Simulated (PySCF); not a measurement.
Compound: C₇H₁₁O (doublet state).
Structure used (GFN2-xTB), in Å, numbered top down from 1:
```
atom  x, y, z in Å
C1     2.9116    0.2554   -0.1310
C2     1.5285    0.0642    0.4683
O3     0.5808    0.1398   -0.5841
C4    -0.7381   -0.0198   -0.1870
C5    -1.9032    0.0313   -1.1845
C6    -2.4437   -0.2125    0.2304
C7    -1.3606   -1.2687    0.4798
C8    -1.5289    0.8851    0.7867
H9     3.6644    0.2029    0.6506
H10    3.1049   -0.5182   -0.8687
H11    2.9708    1.2222   -0.6229
H12    1.3200    0.8465    1.2122
H13    1.4557   -0.9149    0.9632
H14   -1.9731   -0.7852   -1.8945
H15   -2.1122    0.9923   -1.6413
H16   -1.0933   -1.4669    1.5131
H17   -1.4012   -2.1748   -0.1155
H18   -1.7200    1.9037    0.4658
H19   -1.2724    0.8268    1.8399
```

The hyperfine couplings belong to this conformer and change with its torsions.

The species is `CCOC12C[C](C1)C2` [radical].

Theory: UKS B3LYP, pcH-1 on C H O, non-relativistic, mean-field spin-orbit, GIAO in PySCF. The structure is a single GFN2-xTB conformer in the gas phase; no vibrational or solvent corrections. A GFN2-xTB geometry isn't a minimum of the functional, and hyperfine couplings can be far from their values at a DFT geometry. The SCF solution wasn't tested for stability.

Problem. Match the computed a_iso(13C) values +384.8, +162.2, +11.3, +1.8, -1.7 MHz (means over equivalent nuclei) with the sites C1; C2; C4; C5/C7/C8; C6.

Solution. 
```
    site  a_iso (MHz)  ρ(0) (bohr⁻³)                 position  distance from C6 (Å)  spin population  largest |T| (MHz)
      C1         +1.8        +0.0016          5 bonds from C6                  5.39             0.00                0.6
      C2         -1.7        -0.0015          4 bonds from C6                  3.99             0.00                1.6
      C4       +162.2        +0.1443          2 bonds from C6                  1.77            +0.06                0.6
C5/C7/C8        +11.3        +0.0101           1 bond from C6                  1.53            +0.02               12.0
      C6       +384.8        +0.3423  largest spin population                  0.00            +0.83              130.2
```

ρ(0) is the spin density at the nucleus and T the dipolar tensor; entries for several nuclei are means. The Mulliken spin populations are largest on C6 (+0.83) and C4 (+0.06). C6 is the only atom above +0.15. The angles at C6 add up to 271.9°, so it is pyramidal.

Means are taken over nuclei equivalent by connectivity, which assumes that they swap fast.

On one thread, Arm Neoverse V2 (aarch64), shared host with 96 logical CPUs at a one-minute load of 29, this took 80 s of wall time (grids of density and orbitals included) and 1.0 GiB of memory at its peak.
